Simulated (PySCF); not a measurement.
The aim was a calculation of I4Si, triplet, at the geometry of the source list (a higher spin typed on purpose: for a closed-shell molecule this is an excited state) (all electrons, no relativity) with HF/STO-3G run with PySCF.

Here is a job for PySCF.
```python
from pyscf import gto, scf

mol = gto.Mole()
mol.atom = '''
I 
Si 1 2.473203
I  2 2.473187 1 109.471425
I  2 2.473207 3 109.469987 1 -119.998617
I  2 2.473208 3 109.472936 4 -120.000173
'''
mol.basis = 'sto-3g'
mol.verbose = 5
mol.build()

mf = scf.UHF(mol)
mf.kernel()
mf.analyze()
```

It wrote (shortened):

```
PySCF version 2.14.0

[INPUT] verbose = 5
[INPUT] max_memory = 4000
[INPUT] num. atoms = 5
[INPUT] num. electrons = 226
[INPUT] charge = 0
[INPUT] spin (= nelec alpha-beta = 2S) = 0
[INPUT] symmetry False subgroup None
[INPUT] Mole.unit = angstrom
[INPUT] Symbol           X                Y                Z      unit          X                Y                Z       unit  Magmom
[...]
[INPUT] ---------------- BASIS SET ----------------
[INPUT] l, kappa, [nprim/nctr], expnt,             c_1 c_2 ...
[INPUT] Si
[...]
                                74.28083305       0.5353281423
                                20.10329229       0.4446345422
[...]
                                5.389706871       0.3995128261
                                1.752899952       0.7001154689
[...]
                                0.4125648801      0.2255954336
                                0.1614750979      0.900398426
[...]
                                5.389706871       0.6076837186
                                1.752899952       0.3919573931
[...]
                                0.4125648801      0.5951670053
                                0.1614750979      0.462001012
[INPUT] I
[...]
                                1099.316231       0.5353281423
                                297.5178737       0.4446345422
[...]
                                124.0289171       0.3995128261
                                40.33805328       0.7001154689
[...]
                                21.21274175       0.2175436044
                                8.184535234       0.9166769611
[...]
                                2.841021154       0.0576109534
                                1.250624506       1.115578745
[...]
                                0.4253857892      -0.1972567438
                                0.1879003836      1.375495512
[...]
                                124.0289171       0.6076837186
                                40.33805328       0.3919573931
[...]
                                21.21274175       0.5777664691
                                8.184535234       0.4846460366
[...]
                                2.841021154       0.5852047641
                                1.250624506       0.543944204
[...]
                                0.4253857892      0.629032369
                                0.1879003836      0.6662832743
[...]
                                21.21274175       0.6555473627
                                8.184535234       0.286573259
[...]
converged SCF energy = -27688.5568269933  <S^2> = 5.1159077e-13  2S+1 = 1
Total Energy =                      -27688.556826993335562
[...]
spin_pop of  3 I 2px      -0.00000
spin_pop of  3 I 2py      -0.00000
spin_pop of  3 I 2pz      -0.00000
spin_pop of  3 I 3px      -0.00000
spin_pop of  3 I 3py      -0.00000
spin_pop of  3 I 3pz      -0.00000
spin_pop of  3 I 4px      -0.00000
spin_pop of  3 I 4py      -0.00000
spin_pop of  3 I 4pz      -0.00000
spin_pop of  3 I 5px      -0.00000
spin_pop of  3 I 5py      -0.00000
spin_pop of  3 I 5pz      -0.00000
spin_pop of  3 I 3dxy      0.00000
spin_pop of  3 I 3dyz      0.00000
spin_pop of  3 I 3dz^2     0.00000
spin_pop of  3 I 3dxz      0.00000
spin_pop of  3 I 3dx2-y2    0.00000
spin_pop of  3 I 4dxy      0.00000
spin_pop of  3 I 4dyz      0.00000
spin_pop of  3 I 4dz^2     0.00000
spin_pop of  3 I 4dxz      0.00000
spin_pop of  3 I 4dx2-y2    0.00000
spin_pop of  4 I 1s        0.00000
spin_pop of  4 I 2s        0.00000
spin_pop of  4 I 3s        0.00000
spin_pop of  4 I 4s        0.00000
spin_pop of  4 I 5s        0.00000
spin_pop of  4 I 2px      -0.00000
spin_pop of  4 I 2py      -0.00000
spin_pop of  4 I 2pz      -0.00000
spin_pop of  4 I 3px      -0.00000
spin_pop of  4 I 3py      -0.00000
spin_pop of  4 I 3pz      -0.00000
spin_pop of  4 I 4px      -0.00000
spin_pop of  4 I 4py      -0.00000
spin_pop of  4 I 4pz      -0.00000
spin_pop of  4 I 5px      -0.00000
spin_pop of  4 I 5py      -0.00000
spin_pop of  4 I 5pz      -0.00000
spin_pop of  4 I 3dxy      0.00000
spin_pop of  4 I 3dyz      0.00000
spin_pop of  4 I 3dz^2     0.00000
spin_pop of  4 I 3dxz      0.00000
spin_pop of  4 I 3dx2-y2    0.00000
spin_pop of  4 I 4dxy      0.00000
spin_pop of  4 I 4dyz      0.00000
spin_pop of  4 I 4dz^2     0.00000
spin_pop of  4 I 4dxz      0.00000
spin_pop of  4 I 4dx2-y2    0.00000
 ** Mulliken Spin Density (per atom)  **
spin density of  0 I =     -0.00000
spin density of  1 Si =      0.00000
spin density of  2 I =     -0.00000
spin density of  3 I =     -0.00000
spin density of  4 I =     -0.00000
 ** Mulliken pop alpha/beta on meta-lowdin orthogonal AOs **
 ** Mulliken pop       alpha | beta **
In total           113.00000 | 113.00000
 ** Mulliken atomic charges   ( Nelec_alpha | Nelec_beta ) **
charge of  0I =     -0.10179  (    26.55090     26.55090 )
charge of  1Si =      0.40717  (     6.79641      6.79641 )
charge of  2I =     -0.10179  (    26.55089     26.55089 )
charge of  3I =     -0.10180  (    26.55090     26.55090 )
charge of  4I =     -0.10179  (    26.55090     26.55090 )
Dipole moment(X, Y, Z, Debye):  0.00003,  0.00016,  0.00010
```

What went wrong, and how is it mended?

spin was left out for an open shell. The run ends without an error, but with the wrong result: -27688.55683 Eh against -27688.34881 Eh for the correct input (-130.5 kcal/mol). Signs: electrons (alpha, beta) 113, 113 in place of 114, 112; <S^2> 0.00 in place of 2.01. Mend: spin=2.
```diff
 mol.basis = 'sto-3g'
+mol.spin = 2
 mol.build()
```
